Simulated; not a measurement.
Gas-phase electronic energies from the program, PBE0-D4/def2-TZVP geometries. CCSD(T)/CBS adds triple-zeta CCSD(T) − MP2 to the extrapolated MP2 energy (def2 sets, frozen cores). Double bonds are as drawn, so ΔE can hold a change between cis and trans. Functionals use def2-TZVPP. One conformer a species, not always the lowest.

Reaction (formal exchange of groups at a C–C bond): `C=C(F)C(F)=C(F)F` + `F/C=C/F` → `C=C(F)/C(F)=C/F` + `FC=C(F)F`

```tsv
species	PBE-D4 energy (Eh)
`C=C(F)C(F)=C(F)F`	-552.61375
`F/C=C/F`	-276.88849
`C=C(F)/C(F)=C/F`	-453.42055
`FC=C(F)F`	-376.08594
```

**Question.** Work out ΔE.

**Answer.** ΔE = (-453.42055) + (-376.08594) − (-552.61375) − (-276.88849) = -0.00425 Eh = -2.7 kcal/mol. CCSD(T)/CBS gives -3.3 kcal/mol.

Largest T1 diagnostic among the species: 0.013.

At CCSD(T), def2-SVP lies +1.3 kcal/mol from the extrapolated value and def2-TZVPP +0.3 kcal/mol. Leaving LDA and LC-ωPBE aside and taking each functional with its dispersion term where it has one, the values, not all of them listed here, spread over 0.5 kcal/mol, from PBE-QIDH to BLYP-D4.

Wall-clock times of runs on species here (6 to 10 atoms): LC-wPBE/def2-TZVPP single point (2 runs), 0.6 to 1.9 s each on 4 to 8 threads; CCSD(T)/def2-TZVPP single point (4 runs), 8 s to 5.9 min each on 2 to 8 threads. They ran on Arm Neoverse V1 or Intel Xeon Platinum 8488C (where recorded). Some hosts were shared, and the program was a development build.
